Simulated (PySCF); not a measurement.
Diatomics of S with the sixth-period p block

r²SCAN with triple-zeta basis sets in PySCF, for the lowest determinant that a PBE0 search found; no spin–orbit coupling. De refers to high-spin ground-configuration atoms. A positive dipole means M(−)S(+).

| M | basis | state (unpaired electrons) | Re (Å) | ωe (cm⁻¹) | De (eV) | μ (D) |
| --- | --- | --- | --- | --- | --- | --- |
| Tl | x2c-TZVPPall | doublet (π ↑) | 2.574 | 271 | 3.18 | -3.44 |
| Pb | def2-TZVPP | singlet (closed shell) | 2.293 | 444 | 4.73 | -4.02 |
| Bi | def2-TZVPP | doublet (π ↑) | 2.304 | 446 | 3.25 | -3.10 |
| At | x2c-TZVPPall | doublet (π ↑) | 2.400 | 378 | 2.43 | -1.73 |

The shortest bond is that of PbS (2.293 Å), the longest that of TlS (2.574 Å). PbS is bound most strongly (4.73 eV) and AtS least (2.43 eV).

The rows differ in basis set, which adds steps of its own.

Relativity is treated differently too: Tl spin-free X2C; Pb scalar-relativistic core potentials; Bi scalar-relativistic core potentials; At spin-free X2C.

The state changes along the series, so neighbouring rows are not always alike in their bonding.

Spin–orbit coupling is left out, which matters for elements this heavy, above all for dissociation energies. States were picked by a PBE0 search and need not be the measured ground states.
